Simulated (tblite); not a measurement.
Species: C3H10PSi2 (doublet state).
Structure used (GFN2-xTB), in Å, numbered top down from 1:
```xyz
16
C3H10PSi2 angstrom
C     -2.1521   -1.3388    0.8865
C     -1.8829   -0.2405    0.2674
C     -1.1666   -0.1097   -1.0613
Si     0.5921    0.5978   -0.7567
Si     1.9177   -0.9876    0.3246
P      0.2066    2.5133    0.3656
H     -2.0271   -2.3884    0.7586
H     -2.1513    0.7233    0.6939
H     -1.7438    0.5607   -1.6993
H     -1.1095   -1.0798   -1.5533
H      1.1007    1.0467   -2.0697
H      3.2972   -0.5225    0.4980
H      1.4068   -1.3043    1.6612
H      1.9774   -2.2409   -0.4309
H      0.1848    1.9302    1.6198
H      1.5424    2.8492    0.4842
```

Computed geometry: GFN2-xTB, gas phase. This method treats the open shell by occupation alone, without spin polarisation.

Masses are those of the commonest isotopes; rigid-rotor values at the optimised geometry. The values belong to one conformer with, in the numbering `[H]/[C:1]=[CH:2]\[CH2:3][Si@H:4]([SiH3:5])[PH2:6]`, C1–C2–C3–Si4 -108°, C2–C3–Si4–Si5 70°, C3–Si4–P6–H 87° and 180°.

What are A, B and C (cm⁻¹)?

Ia = 316.27, Ib = 338.03, Ic = 527.35 u·Å²; 505379 MHz·u·Å²/I gives 1598, 1495 and 958.3 MHz, that is A = 0.05330, B = 0.04987, C = 0.03197 cm⁻¹.

What kind of rotor is it?

An asymmetric top. Ray's parameter κ = (2B − A − C)/(A − C) = 0.678; −1 is the prolate and +1 the oblate limit.

What does the inertial defect say?

Not planar: Δ = Ic − Ia − Ib = -126.95 u·Å². For a rigid frame Δ = −2 Σ m c², so Σ m c² = 63.48 u·Å² lies off the ab plane: 16.97 from hydrogen and 46.51 from heavier atoms. The atom farthest from that plane is 2.03 Å away.

Give the other two planar moments, Paa and Pbb, and the rms extents of the mass along the axes.

Paa = Σ m a² = (Ib + Ic − Ia)/2 = 274.56 and Pbb = Σ m b² = (Ia + Ic − Ib)/2 = 252.79 u·Å². With the mass M = 133.01 u, the rms extents √(P/M) along a, b and c are 1.44, 1.38, 0.69 Å.

Where do the levels up to J = 5 lie, in MHz?

Above 0(0,0):
J = 1: 1(0,1) 2453, 1(1,1) 2556, 1(1,0) 3093
J = 2: 2(0,2) 6913, 2(1,2) 6926, 2(1,1) 8537, 2(2,1) 8845, 2(2,0) 9292
J = 3: 3(0,3) 13256, 3(1,3) 13257, 3(1,2) 16140, 3(2,2) 16205, 3(2,1) 17670, 3(3,1) 18286, 3(3,0) 18624
J = 4: 4(0,4) 21509, 4(1,4) 21509, 4(1,3) 25597, 4(2,3) 25605, 4(2,2) 28400, 4(3,2) 28588, 4(3,1) 29867, 4(4,1) 30888, 4(4,0) 31118
J = 5: 5(0,5) 31678, 5(1,5) 31678, 5(1,4) 36943, 5(2,4) 36944, 5(2,3) 41004, 5(3,3) 41034, 5(3,2) 43676, 5(4,2) 44083, 5(4,1) 45145, 5(5,1) 46658, 5(5,0) 46802
The levels of one J sum to (2J + 1)J(J + 1)(A + B + C)/3.

Estimate the classical rotational partition function at 10 K, 100 K and 298.15 K.

Point group C1, symmetry number σ = 1; q = (√π/σ)·√((kT/h)³/(ABC)), k/h = 20836.6 MHz/K: 3520 at 10 K, 111000 at 100 K, 574000 at 298.15 K.

For this open shell read J as N, the rotation without spin; fine and hyperfine splittings come on top. Its GFN2-xTB frequencies are all real (lowest 28 cm⁻¹). These are rigid-rotor constants of the computed structure; measured ground-state constants (B0) also hold zero-point vibration.

The run took 0.55 s of wall time on one thread of an Arm Neoverse V1, shared host with 32 logical CPUs at a one-minute load of 12. These figures are those of the optimisation.
